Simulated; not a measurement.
Results of a calculation; reference values are marked as such.
Exchange energies: the exact (Fock) value of the Kohn-Sham orbitals and density-functional approximations, as 100 (|E| - |E exact|)/|E exact|, negative where the magnitude is too small. Species: Ge25+ [He] 2s2 2p3; K [Ar] 4s1; Si2+ [Ne] 3s2; In2+ [Kr] 4d10 5s1; Zr17+ [Ar] 3d5. Code: a radial shooting solver on a logarithmic mesh with Libxc functionals. Model: non-relativistic Kohn-Sham, r2SCAN, spin-polarised, spherical densities, point nucleus; meta-GGA in the generalised Kohn-Sham scheme. Every spin shell is full or empty, so the densities are truly spherical. Functionals are evaluated on that one density, not self-consistently.

functional,Ge25+,K,Si2+,In2+,Zr17+
exact (hartree),-38.7742,-32.6688,-19.7609,-153.422,-94.3780
LDA,-9.58,-7.52,-8.36,-4.92,-6.15
B88,-0.31,-0.04,+0.05,0.00,-0.09
PBE,-1.02,-0.56,-0.49,-0.45,-0.62
PBEsol,-4.25,-3.35,-3.60,-2.30,-2.85
PW91,-0.63,-0.14,-0.08,-0.03,-0.20
WC,-2.30,-1.51,-1.65,-0.89,-1.26
B86b,-0.32,+0.04,+0.16,-0.02,-0.12
TPSS,+0.04,+0.14,+0.30,-0.29,-0.21
MVS,-0.46,-0.18,-0.23,+0.08,-0.10

Timing: 5 timed runs behind this took 0.08 to 0.22 s of wall time each (median 0.13 s), on one thread (processor not recorded).
